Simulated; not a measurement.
Reactions of C$_{2}$H$_{8}$SeSi, SMILES `CC[Se][SiH3]`.

Calculated with an electronic-structure code (gas phase, PBE0-D4/def2-TZVP geometries, no zero-point term in ΔE). CBS: MP2 limit from def2 TZ/QZ plus the TZ coupled-cluster correction, frozen cores. This one scheme is used for every species. DFT in def2-TZVPP. def2 core potentials past Kr. For As, Ge, In, Se outer-core shells are correlated without core-valence functions, which leaves a few kJ/mol of doubt a bond. Scalar relativity is left out up to krypton. One conformer a species, not always the lowest. Close contacts that the SMILES don't draw, and that count in the energies: Cl···B 2.13 Å in `BC(Cl)CC`.

```csv
reaction,ωB97M-V (kcal/mol),CCSD/CBS(def2) (kcal/mol),PBE-D4 (kcal/mol),CCSD(T)/CBS(def2) (kcal/mol)
`CC[Se][SiH3]` + `[SiH3]B1C[SiH2]1` → `[SiH3]B1C[SiH]1[SiH3]` + `CC[SeH]`,11.7,11.7,8.6,11.4
`CC[Se][SiH3]` + `B1B[SiH2]1` → `[SiH3]B1B[SiH2]1` + `CC[SeH]`,9.7,9.6,8.3,9.4
`CC[Se][SiH3]` + `BCCl` → `BC(Cl)CC` + `[SiH3][SeH]`,-6.7,-5.1,-7.7,-6.1
`CC[Se][SiH3]` + `CC[AsH]C` → `C[AsH]C[SiH3]` + `CC[Se]C`,12.9,13.8,13.5,13.6
`CC[Se][SiH3]` + `NC([SiH3])S` → `NC([SiH3])S[SiH3]` + `CC[SeH]`,0.0,0.9,-1.2,0.4
`CC[Se][SiH3]` + GeH₄ → `[SiH3][Se][GeH3]` + `CC`,-25.4,-25.6,-24.9,-25.2
`CC[Se][SiH3]` + `[AlH2][NH][SiH3]` → `[AlH2][N]([SiH3])[SiH3]` + `CC[SeH]`,1.2,1.6,3.3,1.6
`CC[Se][SiH3]` + `[OH][InH2]` → `CC[O][InH2]` + `[SiH3][SeH]`,10.4,11.1,10.8,11.5
`CC[Se][SiH3]` + `CF` → `FC[Se][SiH3]` + `CC`,-0.8,0.5,-1.5,0.5
`CC[Se][SiH3]` + `O=CC[SiH2]O` → `O[SiH2][Se][SiH3]` + `CCCC=O`,-16.3,-17.0,-15.4,-16.5
```

Largest T1 diagnostic: 0.017, for `[OH][InH2]`.

Wall-clock times of runs on species here (5 to 14 atoms): PBE-D4/def2-TZVPP single point (26 runs), 0.7 to 6.5 s each on 2 to 4 threads, plus one NVIDIA H100 GPU for one of the runs; PBE0-D4/def2-TZVP vibrational analysis (18 runs), 7.5 s to 5.3 min each on 2 to 4 threads. They ran on various AMD EPYC, Arm Neoverse and Intel Xeon processors (where recorded). Some hosts and some GPUs were shared, so the times are rough. The program was a development build.
